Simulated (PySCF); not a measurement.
Ranking problems on computed properties.

All species are isolated and taken at one optimised geometry (atoms past krypton carry core potentials, spin–orbit coupling is left out); the electronic structure was computed with PySCF and density fitting.

The conformers computed, where there is a choice (atom-mapped SMILES and torsion angles):
- `[CH3:1][C@H:2]([OH:3])[CH2:4][OH:5]`: C1–C2–C4–O5 63°, H–O3–C2–C1 45°, H–O5–C4–C2 48°
- `[CH3:1][O:2][CH2:3][O:4][CH3:5]`: C1–O2–C3–O4 -67°, O2–C3–O4–C5 -67°
- `[OH:1][CH2:2][CH2:3][CH2:4][OH:5]`: O1–C2–C3–C4 70°, C2–C3–C4–O5 -59°, H–O1–C2–C3 -44°, H–O5–C4–C3 172°
- `[CH3:1][CH2:2][CH2:3][CH2:4][F:5]`: C1–C2–C3–C4 178°, C2–C3–C4–F5 -61°

The conformers of `O=C=N[SiH]1CC=CC1` aren't listed.

(1) Rank by lowest singlet excitation, lowest first (TDDFT CAM-B3LYP/def2-SVPD at PBE0-D3(BJ)/def2-SVP geometries).
A. `OCCCO`
B. `[O+]#[C-]->[Au][SiH3]`
C. `O=C=N[SiH]1CC=CC1`
D. `COCOC`
E. `C[C@H](O)CO`
F. `[BH3-][PH3+]`
G. `[Cl][Ti]([Cl])([Cl])[Br]`

(2) Rank by lowest triplet excitation (Tamm–Dancoff), highest first (TDA CAM-B3LYP/def2-SVPD at PBE0-D3(BJ)/def2-SVP geometries).
A. `OCCCO`
B. `[Cl][Ti]([Cl])([Cl])[Br]`
C. `O(C)COC`
D. `[O+]#[C-]->[Au][SiH3]`
E. `CCCCF`
F. `C[C@H](O)CO`

(3) By how much do the two ends of that ranking differ?

(4) Rank by vertical ionisation energy, lowest first (ΔSCF CAM-B3LYP/def2-SVPD at PBE0-D3(BJ)/def2-SVP geometries).
A. 1,2-propanediol (`C[C@H](O)CO`)
B. 1-isocyanato-1-silacyclopent-3-ene (`O=C=N[SiH]1CC=CC1`)
C. 1,3-propanediol (`OCCCO`)
D. 1-fluorobutane (`CCCCF`)

(5) Give the two extremes of that set in kJ/mol.

(6) Rank by dipole moment, highest first (CAM-B3LYP/def2-SVPD at PBE0-D3(BJ)/def2-SVP geometries).
A. `[BH3-][PH3+]`
B. `[Cl][Ti]([Cl])([Cl])[Br]`
C. `[O+]#[C-]->[Au][SiH3]`
D. `OCCCO`
E. `C[C@H](O)CO`
F. `CCCCF`

(7) Rank by HOMO–LUMO gap, highest first (CAM-B3LYP/def2-SVPD at PBE0-D3(BJ)/def2-SVP geometries).
A. `[SiH]1(N=C=O)CC=CC1`
B. `C[C@H](O)CO`
C. `C(F)CCC`
D. `[O+]#[C-]->[Au][SiH3]`
E. `[BH3-][PH3+]`
F. `[Cl][Ti]([Cl])([Cl])[Br]`

(8) Rank by smallest rotational constant, lowest first (PBE0-D3(BJ)/def2-SVP).
A. `Clc1cc2sccc2[se]1`
B. `COCOC`
C. `C(O)CCO`
D. `[O+]#[C-]->[Au][SiH3]`

## Answers

(1) G (3.90 eV), B (4.32 eV), C (6.79 eV), A (7.07 eV), E (7.24 eV), D (7.73 eV), F (7.85 eV).

(2) E (8.67 eV), C (7.58 eV), F (6.94 eV), A (6.77 eV), D (3.85 eV), B (3.68 eV).

(3) By 4.99 eV, between `CCCCF` and `[Cl][Ti]([Cl])([Cl])[Br]`.

(4) B (9.44 eV), C (10.09 eV), A (10.40 eV), D (11.52 eV).

(5) `O=C=N[SiH]1CC=CC1`: 910 kJ/mol; `CCCCF`: 1111 kJ/mol.

(6) A (4.19 D), D (3.71 D), C (3.49 D), E (2.67 D), F (1.84 D), B (0.21 D).

(7) C (12.00 eV), E (10.73 eV), B (10.24 eV), A (9.71 eV), F (7.57 eV), D (7.27 eV).

(8) A (0.451 GHz), D (1.268 GHz), C (2.931 GHz), B (3.100 GHz).

Wall time of the runs: PBE0-D3(BJ)/def2-SVP geometry optimisation (4 runs, 7 to 13 atoms), 30 to 99 s each; TDDFT CAM-B3LYP/def2-SVPD (8 runs, 5 to 15 atoms), 14 s to 3.2 min each. They ran on one thread of various AMD EPYC and Arm Neoverse processors (where recorded). Each time covers all that its run computed. Some hosts were shared with other jobs.
